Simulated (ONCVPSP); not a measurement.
Before and after: ONCV potential for Bk

* Element: Bk
* Generator: ONCVPSP 4.0.1
* Type: optimised norm-conserving Vanderbilt (ONCV)
* Functional: PBE
* Relativity: scalar-relativistic
* Frozen core: [Xe] 4f14 5d10
* Valence charge: 19
* Reference configuration: 5f9 6s2 6p6 7s1 7p1
* Partial waves: 6s+7s: rc 2.55 bohr, ncon 3, nbas 7, qcut 4.9 1/bohr, 3 projectors, debl 2.6 Ha; 6p+7p: rc 2.80 bohr, ncon 4, nbas 7, qcut 6.3 1/bohr, 2 projectors; d scattering state at 0.06 Ha: rc 2.15 bohr, ncon 3, nbas 8, qcut 4 1/bohr, 1 projector; 5f: rc 1.45 bohr, ncon 4, nbas 9, qcut 13.1 1/bohr, 2 projectors, debl 2.5 Ha
* Local potential: polynomial inside 1.40 bohr (lpopt 5, dvloc0 0 Ha)
* Core correction: Teter function, fcfact 5.75, rcfact 1.4

In the d channel the program set the typed energies aside and used 0.050 Ha.

All-electron outer shells of the reference configuration (PBE, scalar-relativistic, ld1.x):

| shell | level (eV) | outermost node (bohr) | outermost maximum (bohr) |
| --- | --- | --- | --- |
| 5d | -123.10 | 0.39 | 0.71 |
| 6s | -56.24 | 0.70 | 1.21 |
| 6p | -25.51 | 0.80 | 1.47 |
| 5f | -5.31 | 0.39 | 0.89 |
| 7s | -5.00 | 1.59 | 3.24 |
| 7p | -1.66 | 2.07 | 4.95 |

Change: core correction Teter function, fcfact 5.75, rcfact 1.9.

Cutoffs: the cutoffs (Ha) at which the residual kinetic energy of the hardest occupied pseudo-wave falls to 1 and 0.1 mHa per electron; they do not see the model core or the augmentation charge, which bear on the density cutoff. Errors are all-electron minus pseudo energies relative to the spin-unpolarised reference configuration.

Task: What does the change do?

Result: The potential gets neither clearly harder nor softer (60 Ha and 68 Ha → 60 Ha and 68 Ha); of the 4 tests that both files solve, the error grows in 4 and shrinks in 0 by more than 15 % and 0.3 meV (median size 6.2 → 14.3 meV); neither file shows a bound ghost. A model core, the more so a compact one, raises the density cutoff, which this test does not measure.

| quantity | base | changed |
| --- | --- | --- |
| cutoff, loose | 60 Ha | 60 Ha |
| cutoff, tight | 68 Ha | 68 Ha |
| bound ghosts | none | none |
| GHOST(+) flags under 300 eV | s at 59.4 eV, p at 75.5 eV | s at 59.4 eV, p at 75.5 eV |
| error for 5f9 6s2 6p6 7s2 7p0, meV [ΔE -3.19 eV] | +2.4 | -7.4 |
| error for 5f9 6s2 6p6 7s1 7p0, meV [ΔE 3.33 eV] | -2.4 | -3.1 |
| error for 5f9 6s2 6p6 7s0 7p0, meV [ΔE 15.51 eV] | -10 | -41 |
| error for 5f9 6s2 6p6 6d1 7s0 7p0, meV [ΔE 6.10 eV] | -10 | -21 |
| s: phases at 2.58 bohr within 0.05 rad from the reference energy up to (Ha; the scan ends near 5) | to the end of the scan | to the end of the scan |
| p: phases at 2.84 bohr within 0.05 rad from the reference energy up to (Ha; the scan ends near 5) | 2.4 | 2.4 |
| d: phases at 2.18 bohr within 0.05 rad from the reference energy up to (Ha; the scan ends near 5) | 1.4 | 1.4 |
| f: phases at 1.47 bohr within 0.05 rad from the reference energy up to (Ha; the scan ends near 5) | to the end of the scan | to the end of the scan |
| rms error of d²Exc/dni dnj with the model core, mHa | 1.67 | 4.20 |

Of two timed runs behind this, the shorter took 6 s of wall time and the longer 7.2 s, on one thread (processor not recorded).
